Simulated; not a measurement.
Species: MgO, net charge 0, singlet state. SMILES: [Mg]=[O]
Coordinates optimised at B3LYP-D3(BJ)/def2-TZVP:
```
Mg
O 1 1.7394
```

Property: vertical triplet-singlet gap (E(triplet) - E(singlet); each state is the SCF solution reached for its spin; for the singlet the Hartree-Fock reference is unstable and T1 is 0.049), in kJ/mol. Conventions: valence correlation only, UHF/UKS for unpaired electrons, spin-orbit terms neglected. No relativistic terms. CBS(X,Y): correlation extrapolated as X^-3; Hartree-Fock from the larger set.

| level | program | vertical triplet-singlet gap (kJ/mol) |
|---|---|---|
| HF/def2-SVPD | unnamed code | -239.0 |
| HF/def2-TZVPPD | unnamed code | -236.6 |
| HF/def2-QZVPPD | unnamed code | -236.0 |
| SVWN5/def2-TZVPD | unnamed code | 78.3 |
| B3LYP/def2-TZVPD | unnamed code | 7.7 |
| wB97M-V/def2-TZVPD | unnamed code | 0.9 |
| B2PLYP/def2-TZVPD | unnamed code | 44.0 |

Q: Estimate the value at CCSD(T)/CBS(def2-TZVPPD,def2-QZVPPD) as computed with an electronic-structure code.

A: 40.3 kJ/mol, so B2PLYP/def2-TZVPD differs from it by 3.7 kJ/mol.
